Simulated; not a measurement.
Reaction (formal exchange of groups at a Ge–C bond): `N[SiH2][CH2][GeH3]` + `BC` → `B[CH2][GeH3]` + `C[SiH2]N`

Computed with an electronic-structure code on PBE0-D4/def2-TZVP structures; ΔE is electronic, products minus reactants. CCSD(T)/CBS adds triple-zeta CCSD(T) − MP2 to the extrapolated MP2 energy (def2 sets, frozen cores). This one scheme is used for every species. DFT in def2-TZVPP. B3LYP here is the variant with VWN-RPA as its local correlation; programs differ in this. For Ge outer-core shells are correlated without core-valence functions, which leaves a few kJ/mol of doubt a bond. Scalar relativity is left out up to krypton. Each species was taken in one conformer, which may not be the lowest.

`N[SiH2][CH2][GeH3]`:

Cartesian coordinates in Å:
```
N 1.078 -0.727 1.614
Si -0.501 -0.134 1.287
C -0.687 0.874 -0.279
Ge 0.114 0.019 -1.845
H 1.449 -1.524 1.124
H 1.812 -0.118 1.934
H -1.393 -1.319 1.169
H -0.907 0.703 2.450
H -0.227 1.860 -0.159
H -1.752 1.036 -0.477
H -0.267 -1.474 -1.888
H -0.368 0.683 -3.148
H 1.648 0.122 -1.781
```

`BC`:

Z-matrix (Å, degrees):
```
C
B 1 1.548
H 1 1.091 2 115.2
H 1 1.105 2 103.3 3 -114.8
H 1 1.091 2 115.2 3 130.4
H 2 1.199 1 120.9 3 -157.0
H 2 1.199 1 120.9 3 26.7
```

`B[CH2][GeH3]`:

Cartesian coordinates in Å:
```
B 1.205 0.577 0.729
C 0.069 0.866 -0.248
Ge -0.862 -0.894 -0.354
H 1.034 0.682 1.911
H 2.256 0.157 0.335
H 0.353 1.077 -1.281
H -0.709 1.551 0.094
H -1.447 -1.278 1.014
H 0.099 -1.995 -0.827
H -2.001 -0.741 -1.373
```

`C[SiH2]N`:

```xyz
10

C     0.430   -1.321    0.169
Si    0.420    0.516   -0.189
N    -1.094    1.318   -0.031
H     1.436   -1.731    0.040
H    -0.242   -1.858   -0.506
H     0.113   -1.524    1.195
H     0.876    0.724   -1.591
H     1.363    1.183    0.751
H    -1.818    1.189   -0.717
H    -1.484    1.504    0.878
```

```json
{"level": "PBE-D4", "ΔE (kcal/mol)": "-3.6", "difference from CCSD(T)/CBS": "-0.5"}
{"level": "PBE0-D4", "ΔE (kcal/mol)": "-3.2", "difference from CCSD(T)/CBS": "-0.1"}
{"level": "B3LYP-D4", "ΔE (kcal/mol)": "-3.0", "difference from CCSD(T)/CBS": "0.1"}
{"level": "ωB97X-V", "ΔE (kcal/mol)": "-2.6", "difference from CCSD(T)/CBS": "0.5"}
{"level": "ωB97M-V", "ΔE (kcal/mol)": "-2.9", "difference from CCSD(T)/CBS": "0.2"}
{"level": "B2PLYP", "ΔE (kcal/mol)": "-3.6", "difference from CCSD(T)/CBS": "-0.5"}
{"level": "PBE", "ΔE (kcal/mol)": "-4.2", "difference from CCSD(T)/CBS": "-1.1"}
{"level": "r2SCAN", "ΔE (kcal/mol)": "-3.7", "difference from CCSD(T)/CBS": "-0.6"}
{"level": "PBE0", "ΔE (kcal/mol)": "-3.7", "difference from CCSD(T)/CBS": "-0.6"}
{"level": "B3LYP", "ΔE (kcal/mol)": "-3.9", "difference from CCSD(T)/CBS": "-0.8"}
{"level": "HF/def2-TZVPP", "ΔE (kcal/mol)": "-2.5", "difference from CCSD(T)/CBS": "0.6"}
{"level": "MP2/def2-TZVPP", "ΔE (kcal/mol)": "-3.2", "difference from CCSD(T)/CBS": "-0.1"}
{"level": "HF/def2-QZVPP", "ΔE (kcal/mol)": "-2.6", "difference from CCSD(T)/CBS": "0.5"}
{"level": "MP2/def2-QZVPP", "ΔE (kcal/mol)": "-3.2", "difference from CCSD(T)/CBS": "-0.1"}
{"level": "HF/CBS(def2)", "ΔE (kcal/mol)": "-2.6", "difference from CCSD(T)/CBS": "0.5"}
{"level": "MP2/CBS(def2)", "ΔE (kcal/mol)": "-3.2", "difference from CCSD(T)/CBS": "-0.1"}
{"level": "CCSD(T)/CBS", "ΔE (kcal/mol)": "-3.1", "difference from CCSD(T)/CBS": "0"}
```

Largest T1 diagnostic among the species: 0.011.

The D4 term adds +0.9 kcal/mol with B3LYP and +0.6 kcal/mol with PBE0; it sums over pairs of atoms, weighted by their polarisabilities, and B3LYP, whose exchange is more repulsive, gets the larger term.

CCSD(T)/CBS has its own doubt, a few kJ/mol and more with outer-core shells, so smaller differences from it don't rank the levels.

Wall-clock times of runs on species here (7 to 13 atoms): PBE0-D4/def2-TZVPP single point (4 runs), 1.3 to 3.4 s each on 2 to 4 threads; B3LYP-D4/def2-TZVPP single point (4 runs), 2.4 to 5.5 s each on 2 to 4 threads; wB97X-V/def2-TZVPP single point (4 runs), 3.7 to 8.5 s each on 2 to 4 threads; wB97M-V/def2-TZVPP single point (4 runs), 3.8 to 13 s each on 2 to 4 threads; MP2/def2-QZVPP single point (3 runs), 18 to 34 s each on 2 to 4 threads; PBE0-D4/def2-TZVP vibrational analysis (3 runs), 38 s to 1.7 min each on 2 threads. The processor was Arm Neoverse V2 (where recorded). Some hosts were shared with other jobs. The program was a development build.
